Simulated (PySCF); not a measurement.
Distorted geometries of La(CN)3

La(CN)3 (singlet). PySCF 2.14.0, RKS BP86, La lcecp-1-SVP with ECP46, C def2-SVP, N def2-SVP; non-relativistic Hamiltonian with scalar-relativistic core potentials where named; density fitting; no spin-orbit coupling. Relaxed geometry:

```xyz
7

La    0.0000    0.0000   -0.3825
C     2.4089    0.0000    0.1802
N     3.5788    0.0000    0.3486
C    -1.2045    2.0862    0.1802
N    -1.7894    3.0993    0.3486
C    -1.2045   -2.0862    0.1802
N    -1.7894   -3.0993    0.3486
```

Problem. Order these distorted geometries by energy above the relaxed one, lowest first.
A.
```xyz
7

La    0.0122    0.0391   -0.3776
C     2.3966   -0.0390    0.1167
N     3.5650    0.0138    0.3807
C    -1.1963    2.0801    0.1804
N    -1.7445    3.1164    0.3351
C    -1.2402   -2.0822    0.2045
N    -1.7929   -3.1282    0.3640
```
B.
```xyz
7

La    0.0388    0.0203   -0.4032
C     2.3674   -0.0199    0.2008
N     3.5872    0.0151    0.3227
C    -1.1822    2.0514    0.2079
N    -1.7723    3.0965    0.3211
C    -1.2288   -2.0709    0.1752
N    -1.8101   -3.0926    0.3794
```
C.
```xyz
7

La    0.0148    0.0246   -0.4316
C     2.3782   -0.0250    0.1350
N     3.6122   -0.0027    0.3607
C    -1.2618    2.0945    0.2103
N    -1.7640    3.1209    0.3673
C    -1.1826   -2.1232    0.1986
N    -1.7968   -3.0892    0.3636
```

Solution. A (0.06 eV), B (0.17 eV), C (0.37 eV).

Problem. Which forces (eV/Å) act in the one that lies 0.06 eV up?

Solution. 
```
La  -0.50 -0.81 -0.08
C    2.04  0.17  0.51
N   -1.67 -0.10 -0.40
C   -0.11  0.40  0.11
N    0.00 -0.05 -0.01
C   -0.31 -0.71  0.03
N    0.56  1.09 -0.16
```
Forces carry noise of the integration grid, about 0.01 to 0.03 eV/Å.

Timing: 4 timed runs behind this (inputs of 7 atoms) needed 3.6 to 43 s of wall time each, on 2 threads of AMD EPYC 9R45 (Zen 5). The hosts were shared with other jobs, which can slow a run.
